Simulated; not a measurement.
Values are calculated unless marked as measured or tabulated.
All-electron atom: Mn in [Ne] 3s2 3p5 3d5 4s2 4f1 (not the ground configuration). Code: a radial shooting solver on a logarithmic mesh with Libxc functionals. Model: Dirac Kohn-Sham, AM05, spin-unpolarised, spherical densities, finite nucleus; open shells are shared between the two j in proportion to 2j + 1; Fermi nuclear charge, rms radius 3.7057 fm.

Unscreened Slater integrals over Kohn-Sham orbitals (eV). Large and small components are both included.

integral              value
F0(4f7/2,4f7/2)      1.4199
F2(4f7/2,4f7/2)     0.85784
F4(4f7/2,4f7/2)     0.59544
F6(4f7/2,4f7/2)     0.44969
F0(4f7/2,4f5/2)      1.4199
F2(4f7/2,4f5/2)     0.85784
F4(4f7/2,4f5/2)     0.59544
G2(4f7/2,4f5/2)     0.85784
G4(4f7/2,4f5/2)     0.59544
G6(4f7/2,4f5/2)     0.44969
F0(4f7/2,4s1/2)      1.7024
G3(4f7/2,4s1/2)   0.0021781
F0(4f7/2,3d5/2)      1.7026
F2(4f7/2,3d5/2)    0.013909
F4(4f7/2,3d5/2)  0.00058857
G1(4f7/2,3d5/2)  0.00015956
G3(4f7/2,3d5/2)  8.8483e-05
G5(4f7/2,3d5/2)  5.9893e-05
F0(4f5/2,4f5/2)      1.4199
F2(4f5/2,4f5/2)     0.85784
F4(4f5/2,4f5/2)     0.59544
F0(4f5/2,4s1/2)      1.7024
G3(4f5/2,4s1/2)   0.0021782
F0(4f5/2,3d5/2)      1.7026
F2(4f5/2,3d5/2)    0.013909
F4(4f5/2,3d5/2)  0.00058860
G1(4f5/2,3d5/2)  0.00015956
G3(4f5/2,3d5/2)  8.8480e-05
G5(4f5/2,3d5/2)  5.9891e-05
F0(4s1/2,4s1/2)      9.3217
F0(4s1/2,3d5/2)      11.709
G2(4s1/2,3d5/2)      1.4220
F0(3d5/2,3d5/2)      23.389
F2(3d5/2,3d5/2)      10.834
F4(3d5/2,3d5/2)      6.7433

The calculation behind this took 0.48 s of wall time on one thread of Arm Neoverse N1. The host was shared with other jobs, which can slow a run.
